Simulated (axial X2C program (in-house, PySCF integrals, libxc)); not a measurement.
**LvCl⁻: from the spin-free to the two-component result**

All values were computed with an axial X2C code built on PySCF integrals. Spin-free means the one-electron spin-free X2C Hamiltonian; two-component (2c) means X2C with spin–orbit coupling and atomic mean-field two-electron Coulomb and Gaunt terms, so the difference of the two also holds small scalar two-electron terms. Basis: Lv dyall-acv3z [15s17p12d9f1g], Cl dyall-av3z [9s8p3d2f] (cores contracted in-house); Gaussian nuclei, density fitting, unrestricted open shells. Masses: Lv 293 u (mass number), Cl 34.969 u.

Spin-free state: M_S = 0, Λ = 0 (closed shell); fragments Lv + Cl-.

| level | Re (Å) | ωe (cm⁻¹) | De (eV) | μ (D) |
| --- | --- | --- | --- | --- |
| PBE0 | 2.645 | 269.1 | 1.432 | -3.94 |
| HF | 2.695 | 251.0 | 0.332 | -5.08 |
| MP2 | 2.654 | 273.5 | 1.178 | n/a |
| CCSD | 2.675 | 262.3 | 1.196 | n/a |
| CCSD(T) | 2.677 | 261.5 | 1.239 | n/a |
| BLYP | 2.716 | 240.3 | 1.482 | -3.83 |

Correlated methods: 14 electrons correlated (number of frozen shells: Lv 6 s, 5 p, 4 d, 2 f; Cl 2 s, 1 p), 276 virtual spin orbitals or spinors in MP2, 90 natural virtuals in coupled cluster.

Dipoles are positive if Cl is the positive end and refer to the centre of mass.

Two-component determinant lowest at the distance of the search:

Ω = 0 (closed shell); fragments Lv + Cl-.

```csv
level,Re (Å),ωe (cm⁻¹),De (eV),μ (D)
PBE0,2.909,178.0,0.790,-6.78
HF,3.061,143.1,0.160,-8.63
MP2,2.948,170.2,0.639,n/a
CCSD,2.981,161.1,0.692,n/a
CCSD(T),2.974,163.7,0.703,n/a
BLYP,2.982,161.5,0.827,-6.63
```

Task: From the two tables, how do the constants change at the CCSD(T) level (2c against spin-free)?

Result: At the CCSD(T) level Re goes up by 0.297 Å and ωe decreases by 97.8 cm⁻¹; De changes by -0.536 eV.

The state is one determinant whose occupation by symmetry is held fixed; it was picked as the lowest of a PBE0 search that is not exhaustive. Closed shells are restricted here (equal orbitals for both partners); the stretched side of such a curve lies too high. De is counted from the lowest determinant-based energies of the atoms at the same level, without counterpoise correction. Coupled cluster ran in a truncated set of natural virtual spinors; the MP2 energy of the rest was added. (T) has no such correction and the atoms are truncated less, which lowers De at CCSD(T) by a hundredth of an eV or more. Other states lie close and PBE0, whose exact exchange favours high spin, may order them wrongly; the determinant shown need not be the ground state. The nearest other spin-free determinant of the search, M_S = 1, Λ = 1, lies 0.29 eV up at the distance of the search. Without a current term, density functionals place determinants with orbital angular momentum somewhat too high. At some level and bond length an empty orbital lies below a filled one. The highest occupied level of some functionals is positive through self-interaction error; at Hartree–Fock it is bound. With the outer-core shells frozen, correlated bond lengths of heavy atoms tend to come out a few hundredths of an ångström too long. Hartree–Fock gets electron affinities wrong, so its lowest charge split need not be the true one.

Timing: 10 timed runs behind this (inputs of 2 atoms) took 3.9 to 51 s of wall time each (median 9.3 s), on one thread of Arm Neoverse V2. The hosts were shared with other jobs, which can slow a run.
